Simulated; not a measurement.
C3H8BCl can be A, `BC(C)(C)Cl`, or B, `BC(Cl)CC`.

Gas-phase electronic energies from the program, PBE0-D4/def2-TZVP geometries. CCSD(T)/CBS is the MP2 limit (def2-TZVPP, def2-QZVPP) plus CCSD(T) − MP2 in def2-TZVPP, frozen cores. DFT in def2-TZVPP. B3LYP here is the variant with VWN-RPA as its local correlation; programs differ in this. One conformer a species, not always the lowest. Close contacts that the SMILES don't draw, and that count in the energies: Cl···B 2.13 Å in `BC(Cl)CC`; Cl···B 2.09 Å in `BC(C)(C)Cl`.

A:

```xyz
13

B    -0.688   -1.476   -0.082
C    -0.076   -0.040   -0.069
C    -0.535    0.976    0.935
C     1.293    0.210   -0.629
Cl   -1.327   -0.086   -1.509
H    -0.110   -2.347   -0.662
H    -1.618   -1.715    0.629
H     0.097    0.870    1.823
H    -0.426    2.000    0.569
H    -1.568    0.805    1.236
H     1.409    1.232   -1.001
H     1.538   -0.495   -1.423
H     2.013    0.067    0.183
```

B:

Z-matrix (Å, degrees):
```
B
Cl 1 2.133
C 1 1.558 2 57.9
H 1 1.195 2 107.1 3 112.9
H 1 1.193 2 107.3 3 -115.1
C 3 1.501 1 122.8 2 107.7
H 3 1.089 1 118.1 2 -100.0
C 6 1.524 3 109.4 1 85.7
H 6 1.094 3 110.7 1 -152.9
H 6 1.093 3 109.2 1 -34.7
H 8 1.093 6 111.5 3 60.0
H 8 1.093 6 111.1 3 -60.4
H 8 1.092 6 110.6 3 179.8
```

(1) Which isomer does CCSD(T)/CBS put lower? Give the gap. (An estimate is asked.)

(2) Give E(B) − E(A) in kcal/mol with CCSD/def2-TZVPP, B3LYP-D4, MP2/def2-TZVPP, CCSD(T)/def2-TZVPP, B3LYP, PBE-D4, r2SCAN-D4. (Estimate.)

Largest T1 diagnostic: 0.011.

Results:

(1) The calculation gave: A, by 3.5 kcal/mol.

(2) Computed: CCSD/def2-TZVPP 2.9, B3LYP-D4 3.6, MP2/def2-TZVPP 3.8, CCSD(T)/def2-TZVPP 3.4, B3LYP 2.8, PBE-D4 4.0, r2SCAN-D4 4.2. None reverses the order clearly.

In def2-TZVPP, CCSD(T) changes the Hartree–Fock value by +1.6 kcal/mol (the triples alone add +0.4 kcal/mol) and MP2 changes it by +2.0 kcal/mol. The D4 term adds +0.8 kcal/mol with B3LYP and +0.4 kcal/mol with PBE0; it sums over pairs of atoms, weighted by their polarisabilities, and B3LYP, whose exchange is more repulsive, gets the larger term.

Wall-clock times of runs on species here (13 atoms): PBE-D4/def2-TZVPP single point (2 runs), 2.9 s each; PBE0-D4/def2-TZVPP single point (2 runs), 3.3 to 3.5 s each; B3LYP-D4/def2-TZVPP single point (2 runs), 5.5 to 6 s each; PBE0-D4/def2-TZVP relaxation (2 runs), 28 to 31 s each; MP2/def2-QZVPP single point (2 runs), 31 s each; CCSD(T)/def2-TZVPP single point (2 runs), 3.4 to 3.7 min each. They ran on 4 threads of Arm Neoverse V1. The hosts were shared, and the program was a development build.
